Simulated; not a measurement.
All-electron atom: Np72+ in [Ar] 3d3. All-electron calculation, Dirac Kohn-Sham, relativistic LDA (MacDonald-Vosko exchange, VWN5 correlation), spin-unpolarised, spherical densities, finite nucleus; open shells fill j = l - 1/2 first; Fermi nuclear charge, rms radius 5.7436 fm. Program: a radial shooting solver on a logarithmic mesh with Libxc functionals.

Normalised radial functions P(r) = r R(r) (large component), r in bohr:

r,3d5/2
0.001142,0.0001
0.001585,0.0003
0.002183,0.0006
0.00303,0.0016
0.004173,0.0040
0.005747,0.0096
0.007978,0.0235
0.01099,0.0548
0.01525,0.1262
0.021,0.2717
0.02916,0.5600
0.04015,1.0427
0.05529,1.7358
0.07676,2.5005
0.1057,2.8996
0.1467,2.5256
0.2021,1.5008
0.2805,0.5100
0.3863,0.0852

3d5/2 (empty): eigenvalue -8757.0 eV, 0 radial nodes, <r> = 0.129 bohr, 90 % of the charge inside 0.196 bohr.

Time and hardware: the run behind this took 0.06 s of wall time on one thread (processor not recorded).
